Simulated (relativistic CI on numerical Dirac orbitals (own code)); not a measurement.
Slater and spin-orbit integrals, Rg XLVIII

Computed by Dirac-Coulomb-Breit CI, separate exchange-only KLI orbitals for each configuration, model QED, unscaled Slater integrals (own radial code, finite nucleus).

Slater integrals F^k, G^k are unscaled and averaged over j, outside the closed core [Kr] 4d10; ζ comes from projecting the Hamiltonian with its Breit term on Σ l·s of the shell.

- 4f14 5s2 5p2: F^2(5p,5p) = 218330, ζ(5p) = 1.3747e+06 cm⁻¹; <r>(5p) = 0.4704, <r^2>(5p) = 0.2488 (bohr units).
- 4f14 5s2 5p 5d: ζ(5p) = 1.3762e+06, F^2(5p,5d) = 208330, G^1(5p,5d) = 255120, G^3(5p,5d) = 163630, ζ(5d) = 139130 cm⁻¹; <r>(5p) = 0.4705, <r^2>(5p) = 0.2488, <r>(5d) = 0.5039, <r^2>(5d) = 0.2863 (bohr units).
- 4f14 5s 5p3: F^2(5p,5p) = 218380, G^1(5s,5p) = 271230, ζ(5p) = 1.3711e+06 cm⁻¹; <r>(5s) = 0.4294, <r^2>(5s) = 0.2061, <r>(5p) = 0.4703, <r^2>(5p) = 0.2487 (bohr units).

Averages of the first 10 configurations, taken without configuration mixing, which lowers the lowest level and can move excited configurations by several eV; other configurations of the list can lie among them:

| Configuration | Parity | States | Average energy above the lowest level (eV) |
| --- | --- | --- | --- |
| 4f14 5s2 5p2 | even | 15 | 339.6 |
| 4f14 5s2 5p 5d | odd | 60 | 621.8 |
| 4f14 5s 5p3 | odd | 40 | 621.5 |
| 4f14 5s2 5d2 | even | 45 | 906.9 |
| 4f14 5p4 | even | 15 | 913.0 |
| 4f14 5s2 5p 5f | even | 84 | 852.1 |
| 4f14 5s 5p2 5d | even | 300 | 899.8 |
| 4f14 5s2 5p 5g | odd | 108 | 1055.4 |
| 4f14 5s2 5f2 | even | 91 | 1365.2 |
| 4f14 5s 5p2 5f | odd | 420 | 1130.6 |

Timing: the calculation behind this took 0.95 s of wall time on one thread (processor not recorded).
